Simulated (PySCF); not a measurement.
Si(F)2(Me)(SH) (CH₄F₂SSi), SMILES C[Si](F)(F)S. Atoms are numbered in the order given.

```xyz
9

C     -1.6885    -1.0506    -0.1223
Si    -0.3002     0.1672    -0.0083
F     -0.5257     1.0790     1.3118
F     -0.3201     1.1754    -1.2727
S      1.6558    -0.6838    -0.0081
H     -1.6813    -1.7326     0.7426
H     -2.6573    -0.5261    -0.1368
H     -1.5984    -1.6537    -1.0384
H      1.3908    -1.4733     1.0599
```
Charge 0, spin multiplicity 1.

The structure is a stationary point at B3LYP-D3(BJ)/def2-SVP. The values are those of a single conformer.

Two levels are set side by side: PBE/pcSseg-1 (PySCF) and HF/pcSseg-1 (PySCF). GIAO shifts against CFCl3 (¹⁹F), H2S (³³S), TMS (²⁹Si), TMS (¹H), TMS (¹³C) at the same level; non-relativistic, no solvent, atoms listed together averaged. Differences are taken from unrounded values.

```tsv
quantity	HF
δ(¹³C) of C1 (ppm)	2.7
δ(²⁹Si) of Si2 (ppm)	0.3
δ(³³S) of S5 (ppm)	-2.8
δ(¹H) of H9 (ppm)	1.03
```

Q: What does PBE give, and how far is it from HF? (The exact figures need the calculation; the answer reports its results.)

A: 
```
quantity               PBE  PBE minus HF
--------------------  ----  ------------
δ(¹³C) of C1 (ppm)     4.7           2.0
δ(²⁹Si) of Si2 (ppm)  15.3          15.1
δ(³³S) of S5 (ppm)    43.6          46.4
δ(¹H) of H9 (ppm)     0.78         -0.25
```

Rough cost on one machine, each run with all the roots and properties that it gave: HF against PBE within a factor of 2.
